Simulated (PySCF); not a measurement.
**¹⁵N chemical shifts**

- GIAO PBE0/pcSseg-1 shieldings
- GFN2-xTB geometry
- run in PySCF
- no relativistic terms, a single conformation, rapidly exchanging positions averaged, no solvent

Shieldings were converted by a linear fit to measured shifts: ¹⁵N: δ = -148.07 − 0.921σ (rms 6.3 ppm, 71 shifts vs CH3NO2, solution or neat liquid). Occasional misses reach two or three times the rms, and more in compound classes unlike the fitted ones.

Question: Give the ¹⁵N shifts of `N=P1(N)CCOCC1`, `CC(C)N[SiH2][SiH2]N`, `C#C/C(C#N)=C/C=C(C=C)C=C`, `CCC/C=N/NC`, `CCCN[SiH2][SiH2]N`.

Answer: 
```csv
compound,environment,δ (ppm)
[NH:1]=[P:2]1([NH2:3])[CH2:4][CH2:5][O:6][CH2:7][CH2:8]1,"N3: nitrogen bonded to P, 2 H",-337.4
[NH:1]=[P:2]1([NH2:3])[CH2:4][CH2:5][O:6][CH2:7][CH2:8]1,"N1: nitrogen bonded to P, H",-341.6
[CH3:1][CH:2]([CH3:3])[NH:4][SiH2:5][SiH2:6][NH2:7],"N4: nitrogen bonded to C, Si, H",-359.8
[CH3:1][CH:2]([CH3:3])[NH:4][SiH2:5][SiH2:6][NH2:7],"N7: nitrogen bonded to Si, 2 H",-400.0
C#C/C(C#N)=C/C=C(C=C)C=C,nitrile nitrogen,-91.4
[CH3:1][CH2:2][CH2:3]/[CH:4]=[N:5]/[NH:6][CH3:7],N5: imine nitrogen,-39.5
[CH3:1][CH2:2][CH2:3]/[CH:4]=[N:5]/[NH:6][CH3:7],N6: nitrogen bonded to O or N,-274.3
[CH3:1][CH2:2][CH2:3][NH:4][SiH2:5][SiH2:6][NH2:7],"N4: nitrogen bonded to C, Si, H",-371.6
[CH3:1][CH2:2][CH2:3][NH:4][SiH2:5][SiH2:6][NH2:7],"N7: nitrogen bonded to Si, 2 H",-398.8
```

Question: Order these by ¹⁵N shift, lowest first.
A. c1ccc(-c2ccccn2)cc1
B. CN1C[SiH2][Si@@H]([SiH3])S[SiH2]1
C. C=CC(CN)CN

Answer: B (-384.6 ppm, nitrogen bonded to 2 C, Si, in a 6-membered ring), C (-359.1 ppm, amine nitrogen), A (-77.1 ppm, pyridine-type ring nitrogen).

Run times: 8 timed runs behind this (PBE0/pcSseg-1 NMR shielding; inputs of 19 to 21 atoms) took 23 s to 2 min of wall time each (median 94 s), on one thread of various Arm Neoverse and Intel Xeon processors (where recorded). Some hosts were shared, so the times are rough.
